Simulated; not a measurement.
## Worked example: the step energy

An elementary step of CH5AlOS, singlet (CH₅AlOS ([CH3][Al]([OH])[SH]) → CH₃AlS ([CH3][Al][S]) + H₂O (still joined by a long Al–O bond); Al–O, S–H broken or loosened, O–H formed or tightened). “Start” and “end” are the PBE0-D4/def2-TZVP structures reached by relaxing down either side of its saddle point, with the molecules still in contact.

Program: an electronic-structure code. Basis: def2-TZVPP and def2-QZVPP. Cores are frozen in the correlated methods.

Energies in eV:

| quantity | end | start |
| --- | --- | --- |
| Hartree–Fock, triple zeta (X = 3) | -20550.68291 | -20552.29381 |
| Hartree–Fock, quadruple zeta (X = 4) | -20551.32693 | -20552.94921 |
| MP2 correlation, X = 3 | -18.57063 | -18.39565 |
| MP2 correlation, X = 4 | -20.04972 | -19.85034 |
| CCSD(T) correlation, X = 3 | -20.35468 | -20.19788 |

(1) Work out the step energy at the basis limit: extrapolate Hartree–Fock as E(X) = E∞ + A exp(−7.88 √X) and the MP2 correlation as E(X) = E∞ + B X^−2.97 (the exponents that Neese and Valeev fitted for def2-TZVPP and QZVPP), then add CCSD(T) − MP2 in triple zeta.

No T1 diagnostic of these runs exceeds 0.015.

Results:

(1) Each step is linear, so take the differences first (end − start): Hartree–Fock 1.61090 (X = 3) and 1.62228 (X = 4); MP2 correlation -0.17498 and -0.19938; CCSD(T) correlation -0.15680.
Two points give E∞ = E(4) + w [E(4) − E(3)], with w = 1/(exp(7.88 (2 − √3)) − 1) = 0.1377 for Hartree–Fock and w = 1/((4/3)^2.97 − 1) = 0.7407 for the correlation.
Hartree–Fock: 1.62228 + 0.1377 × 0.01138 = 1.6238 eV.
MP2 correlation: -0.19938 + 0.7407 × (-0.02440) = -0.2175 eV.
CCSD(T) − MP2: -0.15680 − (-0.17498) = 0.0182 eV.
Sum: 1.6238 + (-0.2175) + 0.0182 = 1.4245 eV, or 32.85 kcal/mol. Plain CCSD(T) in triple zeta gives 1.4541 eV, so the larger basis shifts the result by -0.0296 eV.

Labels in which every atom is bracketed show which atoms are joined, not bond orders.

For scale, one of the runs: CCSD(T)/def2-TZVPP, 216 basis functions, launched by `dft run in.yaml --threads 4 --pin off --events-out ev --progress --plain --max-ram 9574MiB`. Hardware: 4 CPU threads of an Intel Xeon Platinum 8488C, shared host. Wall time 55 s; peak host memory 3 GiB.
